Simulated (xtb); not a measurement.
xtb input (GFN2-xTB):

```bash
xtb mol.xyz --gfn 2 --sp --chrg -1 --uhf 0
```
mol.xyz:
```
17

C      2.76762275    -0.09403259    -0.60636654
C      1.29969937    -0.21514786    -0.32935313
C      0.58930121     0.73623206     0.38834885
C     -0.71143211     0.73619929     0.88463647
C     -1.64315158    -0.41349093     0.68223121
C     -2.24865422    -0.52284206    -0.73504485
H      3.42375991    -0.74817888     0.00592621
H      3.04180232    -0.31461102    -1.65303171
H      3.10585013     0.93149559    -0.40897524
H      0.82462981    -1.15399249    -0.60464209
H      1.15851996     1.64641784     0.60990330
H     -1.10028541     1.63668920     1.34806292
H     -2.47278132    -0.37175362     1.40326159
H     -1.11643675    -1.36484223     0.87924911
H     -2.88707638     0.34117829    -0.94329860
H     -1.44838202    -0.52774455    -1.47769449
H     -2.84991259    -1.43616569    -0.86547289
```

End of the output:

```
         :::::::::::::::::::::::::::::::::::::::::::::::::::::
         ::                     SUMMARY                     ::
         :::::::::::::::::::::::::::::::::::::::::::::::::::::
         :: total energy             -18.553791643860 Eh    ::
         :: gradient norm              0.021954084853 Eh/a0 ::
         :: HOMO-LUMO gap              3.698854552074 eV    ::
         ::.................................................::
         :: SCC energy               -18.842096067560 Eh    ::
         :: -> isotropic ES            0.114970594247 Eh    ::
         :: -> anisotropic ES          0.025210313808 Eh    ::
         :: -> anisotropic XC          0.010218018675 Eh    ::
         :: -> dispersion             -0.011471913095 Eh    ::
         :: repulsion energy           0.288304423700 Eh    ::
         :: add. restraining           0.000000000000 Eh    ::
         :: total charge              -1.000000000000 e     ::
         :::::::::::::::::::::::::::::::::::::::::::::::::::::

           -------------------------------------------------
          |                Property Printout                |
           -------------------------------------------------

    * Orbital Energies and Occupations

         #    Occupation            Energy/Eh            Energy/eV
      -------------------------------------------------------------
         1        2.0000           -0.4340871             -11.8121
       ...           ...                  ...                  ...
         6        2.0000           -0.3274548              -8.9105
         7        2.0000           -0.3249003              -8.8410
         8        2.0000           -0.3091548              -8.4125
         9        2.0000           -0.2980550              -8.1105
        10        2.0000           -0.2911097              -7.9215
        11        2.0000           -0.2816592              -7.6643
        12        2.0000           -0.2756954              -7.5021
        13        2.0000           -0.2556032              -6.9553
        14        2.0000           -0.2380189              -6.4768
        15        2.0000           -0.2110920              -5.7441
        16        2.0000           -0.2013779              -5.4798
        17        2.0000           -0.1688285              -4.5941
        18        2.0000           -0.0584022              -1.5892 (HOMO)
        19                          0.0775282               2.1096 (LUMO)
        20                          0.2801526               7.6233
        21                          0.2958081               8.0493
        22                          0.2996100               8.1528
        23                          0.3155685               8.5871
        24                          0.3306955               8.9987
        25                          0.3318265               9.0295
        26                          0.3539512               9.6315
        27                          0.3612755               9.8308
        28                          0.3649629               9.9311
        29                          0.3881922              10.5632
       ...                                ...                  ...
        35                          0.8199236              22.3113
      -------------------------------------------------------------
                  HL-Gap            0.1359304 Eh            3.6989 eV
             Fermi-level            0.0095630 Eh            0.2602 eV

     #   Z          covCN         q      C6AA      α(0)
     1   6 C        3.747    -0.048    21.510     6.615
     2   6 C        2.884    -0.184    32.820     9.392
     3   6 C        2.889    -0.055    29.363     8.884
     4   6 C        2.886    -0.192    33.043     9.424
     5   6 C        3.799    -0.023    20.987     6.523
     6   6 C        3.746    -0.082    22.144     6.712
     7   1 H        0.922    -0.051     4.108     3.170
     8   1 H        0.923    -0.045     3.979     3.120
     9   1 H        0.924    -0.025     3.521     2.934
    10   1 H        0.925    -0.073     4.691     3.387
    11   1 H        0.924    -0.071     4.658     3.375
    12   1 H        0.925    -0.085     5.076     3.523
    13   1 H        0.923    -0.039     3.830     3.060
    14   1 H        0.922    -0.019     3.412     2.889
    15   1 H        0.924    -0.007     3.174     2.786
    16   1 H        0.924     0.023     2.690     2.565
    17   1 H        0.923    -0.024     3.510     2.930

 Mol. C6AA /au·bohr⁶  :       2738.035105
 Mol. C8AA /au·bohr⁸  :      57805.666594
 Mol. α(0) /au        :         81.290034

Wiberg/Mayer (AO) data.
largest (>0.10) Wiberg bond orders for each atom

 ---------------------------------------------------------------------------
     #   Z sym  total        # sym  WBO       # sym  WBO       # sym  WBO
 ---------------------------------------------------------------------------
     1   6 C    3.974 --     2 C    1.021     9 H    0.985     8 H    0.978
                             7 H    0.969
     2   6 C    3.784 --     3 C    1.493     1 C    1.021    10 H    0.966
                             4 C    0.256
     3   6 C    3.975 --     2 C    1.493     4 C    1.466    11 H    0.962
     4   6 C    3.769 --     3 C    1.466     5 C    1.021    12 H    0.969
                             2 C    0.256
     5   6 C    3.976 --     4 C    1.021     6 C    0.985    13 H    0.978
                            14 H    0.971
     6   6 C    3.991 --    15 H    0.991    16 H    0.989    17 H    0.987
                             5 C    0.985
     7   1 H    0.997 --     1 C    0.969
     8   1 H    0.997 --     1 C    0.978
     9   1 H    0.999 --     1 C    0.985
    10   1 H    0.995 --     2 C    0.966
    11   1 H    0.995 --     3 C    0.962
    12   1 H    0.992 --     4 C    0.969
    13   1 H    0.998 --     5 C    0.978
    14   1 H    1.000 --     5 C    0.971
    15   1 H    1.000 --     6 C    0.991
    16   1 H    0.999 --     6 C    0.989
    17   1 H    0.999 --     6 C    0.987
 ---------------------------------------------------------------------------

Topologies differ in total number of bonds
Writing topology from bond orders to xtbtopo.mol

molecular dipole:
                 x           y           z       tot (Debye)
 q only:       -0.587      -0.319      -0.311
Note: The following floating-point exceptions are signalling: IEEE_UNDERFLOW_FLAG IEEE_DENORMAL
normal termination of xtb
   full:       -0.530      -0.384      -0.402       1.952
molecular quadrupole (traceless):
                xx          xy          yy          xz          yz          zz
 q only:       -8.918       0.416       3.992       3.501      -2.534       4.926
  q+dip:       -6.158       0.655       4.105       2.324      -1.446       2.053
   full:       -6.311       0.855       3.964       2.697      -1.633       2.347

           -------------------------------------------------
          | TOTAL ENERGY              -18.553791643860 Eh   |
          | GRADIENT NORM               0.021954084853 Eh/α |
          | HOMO-LUMO GAP               3.698854552074 eV   |
           -------------------------------------------------

------------------------------------------------------------------------
------------------------------------------------------------------------
 total:
 SCF:
```
